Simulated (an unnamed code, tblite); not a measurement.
Spin states of Cu(C2H4)2 (C4H8Cu), each relaxed with B3LYP-D4/def2-SVP in the unnamed code. Electronic energies in the gas phase.

The 6-31G sets use Cartesian d functions. The xTB rows come from tblite. B3LYP takes the VWN-RPA correlation. Correlated methods freeze 13 core orbitals. The rows differ in basis, and correlated rows in double-zeta sets carry the largest basis error. In CCSD on the charge 0 quartet the largest single amplitude is 0.35, so its Hartree–Fock determinant may place the open shell otherwise than the density functionals do.

Doublet geometry (D2h within 0.1 Å):

| atom | x (Å) | y (Å) | z (Å) |
| --- | --- | --- | --- |
| Cu1 | 0.0002 | 0.0007 | 0.0002 |
| C2 | -2.0370 | -0.1809 | 0.0243 |
| C3 | -1.6606 | 1.1339 | 0.3760 |
| H4 | -2.3860 | -0.4093 | -0.9884 |
| H5 | -2.3208 | -0.9051 | 0.7953 |
| H6 | -1.6470 | 1.4486 | 1.4249 |
| H7 | -1.7122 | 1.9444 | -0.3588 |
| C8 | 2.0375 | 0.1808 | -0.0245 |
| C9 | 1.6601 | -1.1339 | -0.3758 |
| H10 | 2.3215 | 0.9046 | -0.7959 |
| H11 | 2.3871 | 0.4092 | 0.9879 |
| H12 | 1.7113 | -1.9442 | 0.3592 |
| H13 | 1.6458 | -1.4488 | -1.4246 |

Quartet geometry:

```csv
atom,x (Å),y (Å),z (Å)
Cu1,-0.187,-0.237,-0.280
C2,2.135,-0.539,1.278
C3,1.461,-1.208,0.159
H4,3.076,-0.934,1.687
H5,1.738,0.371,1.743
H6,1.065,-2.224,0.363
H7,2.001,-1.202,-0.809
C8,-1.921,0.437,-1.213
C9,-1.529,1.327,-0.090
H10,-1.779,0.801,-2.238
H11,-2.794,-0.214,-1.083
H12,-2.140,1.306,0.822
H13,-1.124,2.317,-0.339
```

Run but left out: HF/6-31G, MP2/def2-SVP, MP2/def2-TZVP (doublet: ⟨S²⟩ 0.92 to 1.23, where a pure state has 0.75); HF/def2-SVP, HF/def2-TZVP (quartet: a determinant that CCSD turns far, T1 0.054).

Only these spin states were relaxed. The quartet has other bonds than the doublet, so the gap mixes isomer and spin.

Second-order perturbation terms are unreliable where d shells bring near-degenerate states, and here B2PLYP/def2-TZVP, PBE-QIDH/def2-TZVP lie more than 0.4 eV from the median of the functionals without such a term.

Question: Estimate which spin state lies lowest at each of these levels, and by how much: GFN1-xTB; GFN2-xTB; PBE-D4/def2-TZVP; r2SCAN-D4/def2-TZVP; B3LYP-D4/6-31G; PBE0-D4/def2-TZVP; B2PLYP/def2-TZVP; PBE-QIDH/def2-TZVP; CCSD/def2-SVP; CCSD(T)/def2-SVP.

Answer: 
```json
{"level": "GFN1-xTB", "quartet − doublet (kJ/mol)": "377.1", "lowest of these": "doublet", "remarks": "–"}
{"level": "GFN2-xTB", "quartet − doublet (kJ/mol)": "385.8", "lowest of these": "doublet", "remarks": "–"}
{"level": "PBE-D4/def2-TZVP", "quartet − doublet (kJ/mol)": "359.9", "lowest of these": "doublet", "remarks": "–"}
{"level": "r2SCAN-D4/def2-TZVP", "quartet − doublet (kJ/mol)": "345.8", "lowest of these": "doublet", "remarks": "–"}
{"level": "B3LYP-D4/6-31G", "quartet − doublet (kJ/mol)": "341.9", "lowest of these": "doublet", "remarks": "–"}
{"level": "PBE0-D4/def2-TZVP", "quartet − doublet (kJ/mol)": "353.3", "lowest of these": "doublet", "remarks": "–"}
{"level": "B2PLYP/def2-TZVP", "quartet − doublet (kJ/mol)": "412.2", "lowest of these": "doublet", "remarks": "–"}
{"level": "PBE-QIDH/def2-TZVP", "quartet − doublet (kJ/mol)": "428.1", "lowest of these": "doublet", "remarks": "–"}
{"level": "CCSD/def2-SVP", "quartet − doublet (kJ/mol)": "342.1", "lowest of these": "doublet", "remarks": "large T1 (0.054) (quartet), spin-contaminated (⟨S²⟩ 0.92) (doublet)"}
{"level": "CCSD(T)/def2-SVP", "quartet − doublet (kJ/mol)": "359.6", "lowest of these": "doublet", "remarks": "large T1 (0.054) (quartet), spin-contaminated (⟨S²⟩ 0.92) (doublet)"}
```

Change of the quartet − doublet gap on mixing in exact exchange, in kJ/mol: PBE to PBE0 (25 % exact exchange) -6.6. The xTB methods have no spin-polarisation term.

```csv
state,donor atoms,mean metal–ligand distance (Å),range (Å),Mulliken spin on the metal (PBE0)
doublet,4,2.045,2.05–2.05,0.03
quartet,3,2.038,1.96–2.08,0.50
```

⟨S²⟩ at PBE0-D4/def2-TZVP: doublet 0.76 (pure 0.75), quartet 3.76 (pure 3.75). The unpaired electrons of the doublet sit mostly on the ligands. The unpaired electrons of the quartet sit mostly on the ligands.

Timing (inputs of 13 atoms) on Arm Neoverse V1, for example: B3LYP-D4/6-31G single point in the unnamed code (2 runs), 2.4 to 3.6 s each on 4 threads; PBE-D4/def2-TZVP single point in the unnamed code (2 runs), 4.3 to 4.8 s each on 4 threads; PBE0-D4/def2-TZVP single point in the unnamed code (2 runs), 9.5 to 10 s each on 4 threads; r2SCAN-D4/def2-TZVP single point in the unnamed code (2 runs), 11 to 13 s each on 4 threads; B3LYP-D4/def2-SVP relaxation in the unnamed code (2 runs), 19 s to 2.3 min each on 4 threads. The times give a sense of scale, and aren't a controlled comparison. The hosts were shared, so the times are rough. The unnamed code was a development build.
